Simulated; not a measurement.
The numbers below are computed, except where a source is named.
Bk+, 96 electrons, occupied as [Rn] 5f9 7s1. Level of theory: scalar-relativistic Kohn-Sham, r2SCAN, spin-polarised, spherical densities, finite nucleus; open shells are filled with parallel spins first (spin-orbit coupling, left out, can overturn this in heavy ions); meta-GGA in the generalised Kohn-Sham scheme; Fermi nuclear charge, rms radius 5.82 fm (estimated from 0.836 A^(1/3) + 0.57 fm) (a radial shooting solver on a logarithmic mesh with Libxc functionals).

Normalised radial functions P(r) = r R(r), r in bohr:

r	6p up	6p down	5f up
0.001583	0.0055	0.0054	0.0000
0.00218	0.0091	0.0088	0.0000
0.003003	0.0149	0.0145	0.0000
0.004135	0.0241	0.0234	0.0000
0.005694	0.0384	0.0373	0.0000
0.007842	0.0596	0.0579	0.0001
0.0108	0.0889	0.0863	0.0002
0.01487	0.1245	0.1209	0.0007
0.02048	0.1582	0.1536	0.0023
0.0282	0.1704	0.1655	0.0066
0.03884	0.1310	0.1272	0.0182
0.05349	0.0168	0.0163	0.0466
0.07366	-0.1446	-0.1404	0.1080
0.1014	-0.2343	-0.2275	0.2190
0.1397	-0.1048	-0.1017	0.3713
0.1924	0.1987	0.1930	0.4927
0.2649	0.3158	0.3066	0.4433
0.3648	-0.0264	-0.0259	0.1128
0.5024	-0.4517	-0.4385	-0.4166
0.6919	-0.2964	-0.2859	-0.8601
0.9529	0.3881	0.3778	-0.9720
1.312	0.8801	0.8655	-0.7889
1.807	0.8103	0.8150	-0.5038
2.489	0.4433	0.4581	-0.2628
3.427	0.1492	0.1560	-0.1117
4.72	0.0311	0.0298	-0.0376
6.5	0.0033	0.0023	-0.0086
8.951	0.0002	0.0001	-0.0011
12.33	0.0000	0.0000	-0.0001

6p up: eigenvalue -31.911 eV, 4 radial nodes at r = 0.0554, 0.157, 0.359, 0.804 bohr, <r> = 1.67 bohr, 90 % of the charge inside 2.42 bohr. 6p down: eigenvalue -29.752 eV, 4 radial nodes at r = 0.0554, 0.157, 0.359, 0.804 bohr, <r> = 1.69 bohr, 90 % of the charge inside 2.46 bohr. 5f up: eigenvalue -11.446 eV, 1 radial node at r = 0.393 bohr, <r> = 1.21 bohr, 90 % of the charge inside 1.97 bohr.

Timing: the run behind this took 0.33 s of wall time on one thread (processor not recorded).
